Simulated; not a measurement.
Bond length: PBE against PBE0 for 9 species with C–Si bonds (Å; each level at its own relaxed geometries; where no basis is named, def2-SVP; DFT functionals carry a dispersion term only where D3 is named).

```tsv
species	quantity	PBE
bis(trimethylsilyl) sulfide, singlet	mean C–Si bond	1.893
hexamethyldisilane, singlet	mean C–Si bond	1.906
Si(Me)2(OMe)2, singlet	mean C–Si bond	1.880
Si(Me)3(Vi), singlet	mean C–Si bond	1.895
1,3,5-trisilacyclohexane, singlet	mean C–Si bond	1.899
Si(Vi)(OMe)3, singlet	mean C–Si bond	1.862
bis(trichlorosilyl)methane, singlet	mean C–Si bond	1.876
Si(Me)(OEt)2H, singlet	mean C–Si bond	1.873
Si(Me)3(NMe2), singlet	mean C–Si bond	1.897
```

Problem. Predict the sign and size of the difference between PBE and PBE0 for these rows.

Solution. Over these rows PBE lies above PBE0 in 9 and below it in 0. Mean signed difference +0.012 Å (median +0.012), mean absolute 0.012 Å. Range: +0.010 (Si(Vi)(OMe)3, singlet) to +0.015 (bis(trichlorosilyl)methane, singlet); nearest: Si(Vi)(OMe)3, singlet.

```csv
species,quantity,PBE,PBE0,PBE − PBE0
"bis(trimethylsilyl) sulfide, singlet",mean C–Si bond,1.893,1.880,+0.013
"hexamethyldisilane, singlet",mean C–Si bond,1.906,1.894,+0.012
"Si(Me)2(OMe)2, singlet",mean C–Si bond,1.880,1.867,+0.012
"Si(Me)3(Vi), singlet",mean C–Si bond,1.895,1.884,+0.011
"1,3,5-trisilacyclohexane, singlet",mean C–Si bond,1.899,1.886,+0.012
"Si(Vi)(OMe)3, singlet",mean C–Si bond,1.862,1.852,+0.010
"bis(trichlorosilyl)methane, singlet",mean C–Si bond,1.876,1.861,+0.015
"Si(Me)(OEt)2H, singlet",mean C–Si bond,1.873,1.860,+0.012
"Si(Me)3(NMe2), singlet",mean C–Si bond,1.897,1.885,+0.012
```

PBE0 is itself an approximate functional, so these are differences between two approximations. How the rows were picked: each rests on the lowest structure that PBE0 found for a species, here main-group singlets alone whose bonds of this kind lie within 0.06 Å of each other, and only if it has the bonds drawn (isomer and cluster sets apart). 9 such values of this class stand on points that pass the checks (modes over 15 cm⁻¹, clear bonding, no singlet with degenerate open orbitals and, where defined, T1 under 0.022 for singlets or 0.03 for open shells and <S²> within 0.1 of the pure value); species with a large T1 in CCSD(T) are not taken. For 9 of them PBE reaches like points (same bonds, angles within 12°, torsions within 30°, angle sums at three-coordinate atoms within 8°) that pass too. All of them are shown. Differences are taken before rounding.
